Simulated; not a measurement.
Here is a job for the program.
Input:
```yaml
crystal:
  periodic: [false, false, false]
  atoms:
    - {symbol: Se, position_ang: [0.09953013, 0.11985247, 0.83385844]}
    - {symbol: Cl, position_ang: [1.01690937, 1.22996103, -0.75042855]}
    - {symbol: Cl, position_ang: [-1.21596964, -1.46966598, -0.91728834]}
basis:
  gaussian:
    orbitals: STO-3G
hamiltonian:
  xc: {name: BHLYP}
total_charge: -1
magnetization: {spin_polarized: true, initial_magnetization: 1}
```

Problem. Predict the total energy from BHLYP/STO-3G.

Solution. -3285.3553 Eh

Problem. Estimate the number of basis functions that BHLYP/STO-3G returns for this input.

Solution. 36

A gas-phase anion may not be bound at this level; its values then depend on the basis.
